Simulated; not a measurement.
Values are calculated unless marked as measured or tabulated.
Tc4+, 39 electrons, occupied as [Kr] 4d3. Level of theory: Dirac Kohn-Sham, LDA (Slater exchange, Perdew-Zunger correlation), spin-unpolarised, spherical densities, finite nucleus; open shells are shared between the two j in proportion to 2j + 1; Fermi nuclear charge, rms radius 4.4112 fm (a radial shooting solver on a logarithmic mesh with Libxc functionals).

Spin-orbit splittings of the eigenvalues, e(l+1/2) - e(l-1/2), with zeta = 2 splitting/(2l+1) and mean radii in bohr:

shell,occ.,splitting (eV),zeta (eV),<r> j=l-1/2,<r> j=l+1/2
2p,6,118.1,78.70,0.1272,0.1318
3p,6,19.78,13.18,0.4094,0.4201
3d,10,3.808,1.523,0.3969,0.4004
4p,6,3.154,2.103,1.123,1.150
4d,3,0.3918,0.1567,1.434,1.445

Run time: the calculation behind this took 0.14 s of wall time on one thread (processor not recorded).
